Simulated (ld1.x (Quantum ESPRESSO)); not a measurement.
**Building the RRKJ potential for As (Z = 33) (PBE, scalar-relativistic).**

As (Z = 33), norm-conserving RRKJ (Kleinman–Bylander form), made with ld1.x (Quantum ESPRESSO) 7.5 (PBE, scalar-relativistic). Core [Ar] 3d10, reference 4s2 4p2.5 (charge +0.5). Waves: 4s (bound): rc 1.20 bohr; 4p (bound): rc 1.75 bohr; 4d channel at -0.05 Ry: rc 1.85 bohr. Local part: all-electron potential smoothed inside 1.60 bohr (lloc = -1). Core correction: none. rho0 = 0.02.

All-electron outer shells of the reference configuration (PBE, scalar-relativistic, ld1.x):

| shell | level (eV) | outermost node (bohr) | outermost maximum (bohr) |
| --- | --- | --- | --- |
| 4s | -18.74 | 0.73 | 1.61 |
| 4p | -9.09 | 0.78 | 1.95 |

Does this generation succeed?

No. ld1.x (Quantum ESPRESSO) 7.5 stopped with "compute_chi: n is too large": the Bessel-function wave could not be built (negative determinant in compute_phi), and the routine for χ then failed on it.

Cost: the calculation behind this lasted 0.14 s of wall time on one thread (processor not recorded).
